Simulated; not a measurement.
Values are calculated unless marked as measured or tabulated.
The niobium ion Nb3+, configuration [Kr] 4d2.

Code: a radial shooting solver on a logarithmic mesh with Libxc functionals. Model: scalar-relativistic Kohn-Sham, PBEsol, spin-polarised, spherical densities, finite nucleus; open shells are filled with parallel spins first (spin-orbit coupling, left out, can overturn this in heavy ions); Fermi nuclear charge, rms radius 4.324 fm.

Energy parts (hartree):
part                       energy
total                 -3815.81312
kinetic                3928.57679
electron-nucleus      -9152.19916
Hartree                1523.49886
exchange-correlation   -115.68961

Orbitals (lengths in bohr, moments of r in powers of bohr):
| orbital | occ. | eigenvalue (hartree) | <r> |
|---|---|---|---|
| 1s down | 1 | -691.8869 | 0.03611 |
| 1s up | 1 | -691.8865 | 0.03611 |
| 2s up | 1 | -97.78429 | 0.1581 |
| 2s down | 1 | -97.77574 | 0.1581 |
| 2p up | 3 | -87.45585 | 0.1378 |
| 2p down | 3 | -87.44948 | 0.1378 |
| 3s up | 1 | -17.26343 | 0.4435 |
| 3s down | 1 | -17.25847 | 0.4435 |
| 3p up | 3 | -13.88844 | 0.4460 |
| 3p down | 3 | -13.88291 | 0.4460 |
| 3d up | 5 | -8.36826 | 0.4330 |
| 3d down | 5 | -8.35995 | 0.4329 |
| 4s up | 1 | -3.28785 | 1.149 |
| 4s down | 1 | -3.23783 | 1.144 |
| 4p up | 3 | -2.39807 | 1.275 |
| 4p down | 3 | -2.34175 | 1.268 |
| 4d up | 2 | -1.15086 | 1.705 |
| 4d down | 0 | -1.08644 | 1.708 |

The highest occupied level is 4d up at -31.317 eV. Spin moment in Bohr magnetons: 2. For comparison, the ionisation energy in NIST's Atomic Spectra Database is 37.61 eV (measured). In exact Kohn-Sham theory the highest level is minus the ionisation energy, but local and semilocal functionals leave it too shallow, through self-interaction and a potential that decays too fast; potentials with the right tail come closer. The density falls to 0.001 e/bohr^3 at r = 3.28 bohr.

The run behind this needed 0.16 s of wall time on one thread (processor not recorded).
